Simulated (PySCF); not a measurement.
Cartesian coordinates in Å; atom numbers follow the order of the lines, from 1:
```xyz
11

C     1.777    0.260   -0.379
O     0.679    1.130   -0.159
C    -0.482    0.529   -0.014
C    -1.769    0.543    0.196
F    -2.875    1.207    0.404
C    -1.187   -0.779    0.022
F    -0.995   -1.610    1.109
H     2.679    0.884   -0.365
H     1.695   -0.241   -1.356
H     1.839   -0.499    0.417
H    -1.343   -1.421   -0.862
```

Non-relativistic, in vacuum, one computed conformer, one averaged value for each set of equivalent atoms. B3LYP/pcJ-1 coupling constants (spin–dipole term only in couplings to heteroatoms); coordinates at the PBE0-D3(BJ)/def2-SVP level; shielding tensors at PBE0/pcSseg-1 (GIAO); PySCF.

Shifts are taken against calculated references (same method and geometry level): 1H against TMS.

The spectrum was simulated from the full spin Hamiltonian at 400 MHz with 1.2 Hz Lorentzian lines, from shifts rounded to 0.01 ppm and J to 0.1 Hz, couplings under 1 Hz left out.

Q: List the maxima of its 1H spectrum with integrals.

A: 
```csv
region,integral (H),ppm,Hz,height
1,1,5.329,2131.5,28
1,,5.011,2004.5,28
2,3,3.781,1512.6,100
2,,3.779,1511.5,100
```

Q: Summarise it as multiplets with assignments.

A: 1H NMR (400 MHz, computed): δ 5.17 (d, J = 127.0 Hz, 1H, H11), 3.78 (d, J = 1.2 Hz, 3H, H8/H9/H10). These are first-order names; overlap and second-order distortion can hide them in the list.

Multiplet labels drop couplings under 1 Hz and merge nearly equal ones.

Wall time of the runs with 11 atoms in the input: PBE0/pcSseg-1 NMR shielding, 11 s; B3LYP/pcJ-1 indirect spin-spin coupling, 30 s. They ran on one thread (processor not recorded). Each time covers all that its run computed.
